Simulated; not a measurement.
Reaction (ligand exchange at the Al–O bond): `CC(F)[O][AlH2]` + ethanol → `CC[O][AlH2]` + `CC(O)F`

Calculated with an electronic-structure code (gas phase, PBE0-D4/def2-TZVP geometries, no zero-point term in ΔE). CBS: MP2 limit from def2 TZ/QZ plus the TZ coupled-cluster correction, frozen cores. Functionals use def2-TZVPP. Each species was taken in one conformer, which may not be the lowest.

Problem. Is it downhill or uphill in electronic energy at CCSD(T)/CBS, and by how much? (Best estimate.)

Solution. The calculation gave: Nearly level: ΔE = -0.1 kcal/mol.

Problem. What do these levels give: PBE0-D4, CAM-B3LYP-D4, B2PLYP, PBE-QIDH, r2SCANh, HF/def2-SVP? (Estimate.)

Solution. The calculation gave: PBE0-D4 -0.3, CAM-B3LYP-D4 -0.3, B2PLYP -0.4, PBE-QIDH -0.3, r2SCANh -0.2, HF/def2-SVP 0.2 kcal/mol.

Largest T1 diagnostic among the species: 0.012.

Leaving LDA and LC-ωPBE aside and taking each functional with its dispersion term where it has one, the values, not all of them listed here, spread over 0.4 kcal/mol, from PBE-D4 to BHLYP-D4.

Wall times of runs on species here (9 to 11 atoms): PBE-D4/def2-TZVPP single point (4 runs), 2 to 11 s each; PBE0-D4/def2-TZVP vibrational analysis (4 runs), 63 s to 3.9 min each. They ran on 2 to 4 threads of Arm Neoverse V2 or Intel Xeon at 2.5 GHz (where recorded). Some hosts were shared, and the program was a development build.
